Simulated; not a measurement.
Cartesian coordinates in Å:
```
F 1.332 -2.656 -0.896
Al 0.549 -1.324 -0.334
C 0.421 0.581 -0.591
Si -0.789 0.130 0.867
H -0.171 0.731 -1.507
H 1.116 1.413 -0.485
H -0.247 0.568 2.182
H -2.212 0.555 0.765
```

Charge 0, multiplicity 1.

List the CAM-B3LYP/def2-TZVPP orbital energies in eV (the Gaussian-basis code of the program). (Estimate.)

The calculation gave: Occupied: -1800.89, -1527.08, -673.02, -278.23, -145.46, -115.09, -100.79, -100.77, -100.77, -75.83, -75.65, -75.62, -33.71, -20.82, -15.98, -14.91, -13.55, -13.49, -13.22, -12.50, -10.97, -9.16, -7.61. Lowest empty: -0.48, -0.47, 1.49, 2.07, 2.38, 2.78, 3.08, 3.76.
